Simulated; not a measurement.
A set of 12 reactions (substitution), with CCSD(T)/CBS values in kJ/mol:

```csv
reaction,ΔE
`NC#C[CH2][InH2]` + H₂Te → `NC#C[TeH]` + `[CH3][InH2]`,6.4
`CCCC(=O)OCC` + `NBN` → `CCNBN` + `CCCC(=O)O`,0.5
`C[NH][GeH2][NH]C` + `COC(=O)O` → `COC(=O)OC` + `C[NH][GeH2][NH2]`,5.7
`C/C=N/C[SiH3]` + `[CH3][SnH]([OH])[OH]` → `C[O][SnH]([CH3])[OH]` + `C=NC[SiH3]`,87.1
`C#CC(C)[SiH3]` + `[OH][Zr]([OH])([OH])[SeH]` → `C[Se][Zr]([OH])([OH])[OH]` + `C#CC[SiH3]`,12.0
`CN/C=C/C(=O)C(C)C` + `O[Si]F` → `CC(C)O[Si]F` + `CN/C=C/C=O`,46.6
`C[NH][GeH2][NH]C` + `Cl[SiH2]N[SiH2]Cl` → `CN([SiH2]Cl)[SiH2]Cl` + `C[NH][GeH2][NH2]`,0.8
`CCS(C)=O` + `N[SiH](O)Br` → `CO[SiH](N)Br` + `CS(C)=O`,57.8
`CCCC(=O)OCC` + NH₃ → `CCCN` + `CCOC=O`,67.0
`C=C[Si](N)(N)N` + `OCCO` → `C=COCCO` + `N[SiH](N)N`,48.9
`OC(O)(Cl)C=S` + H–F → `OC(O)(F)Cl` + `C=S`,43.8
`C#CC(C)[SiH3]` + NH₃ → `C#CC(C)N` + SiH₄,62.2
```

Gas-phase electronic energies from the program, PBE0-D4/def2-TZVP geometries. CBS: MP2 limit from def2 TZ/QZ plus the TZ coupled-cluster correction, frozen cores. This one scheme is used for every species. Double bonds are as drawn, so ΔE can hold a change between cis and trans. Functionals use def2-TZVPP. B3LYP here is the variant with VWN-RPA as its local correlation; programs differ in this. def2 core potentials past Kr. For Br, Ge, In, Se, Sn, Te, Zr outer-core shells are correlated without core-valence functions, which leaves a few kJ/mol of doubt a bond. Scalar relativity is left out up to krypton. One conformer a species, not always the lowest.

Q: Give the mean, mean absolute and largest difference (level minus CCSD(T)/CBS, kJ/mol) for: PBE-D4, r2SCAN-D4, ωB97M-V, r2SCAN, PBE0, B3LYP, HF/def2-TZVPP, MP2/def2-TZVPP, SCS-MP2/def2-TZVPP, HF/def2-QZVPP, MP2/def2-QZVPP, SCS-MP2/def2-QZVPP, MP2/CBS(def2), CCSD/CBS(def2). (Estimate.)

A: Computed: 
| level | mean | mean absolute | largest |
| --- | --- | --- | --- |
| PBE-D4 | -1.9 | 3.9 | -9.5 |
| r2SCAN-D4 | -1.7 | 3.3 | -9.5 |
| ωB97M-V | -2.4 | 2.7 | -13.2 |
| r2SCAN | -2.5 | 4.0 | -10.5 |
| PBE0 | -3.4 | 4.3 | -9.7 |
| B3LYP | -7.9 | 8.7 | -19.0 |
| HF/def2-TZVPP | -11.5 | 13.4 | -44.3 |
| MP2/def2-TZVPP | 1.8 | 3.1 | 9.4 |
| SCS-MP2/def2-TZVPP | -2.7 | 2.7 | -8.6 |
| HF/def2-QZVPP | -11.7 | 13.7 | -44.3 |
| MP2/def2-QZVPP | 2.8 | 3.7 | 13.1 |
| SCS-MP2/def2-QZVPP | -1.7 | 1.7 | -6.9 |
| MP2/CBS(def2) | 3.6 | 4.4 | 15.8 |
| CCSD/CBS(def2) | -1.3 | 1.7 | -7.5 |

The largest T1 diagnostic in the set is 0.016, for `C=S` (customary mark 0.02).

CCSD(T)/CBS is a level of theory with its own doubt, and the functionals carry their triple-zeta basis error, so these figures describe this set and don't rank the functionals.

Wall-clock times of runs on species here (2 to 22 atoms): PBE-D4/def2-TZVPP single point (43 runs), 0.2 to 39 s each on 2 to 4 threads, plus one NVIDIA H100 GPU for 8 of the runs; B97M-V/def2-TZVPP single point (32 runs), 0.45 to 13 s each on 2 to 4 threads, plus one NVIDIA H100 GPU for 3 of the runs; MP2/def2-QZVPP single point (36 runs), 3.6 to 83 s each on 2 to 4 threads, plus one NVIDIA H100 GPU for 9 of the runs; PBE0-D4/def2-TZVP vibrational analysis (30 runs), 1.2 s to 4.6 min each on 2 to 4 threads, plus one NVIDIA H100 GPU for one of the runs. They ran on various AMD EPYC, Arm Neoverse and Intel Xeon processors (where recorded). Some hosts and some GPUs were shared with other jobs. The program was a development build.
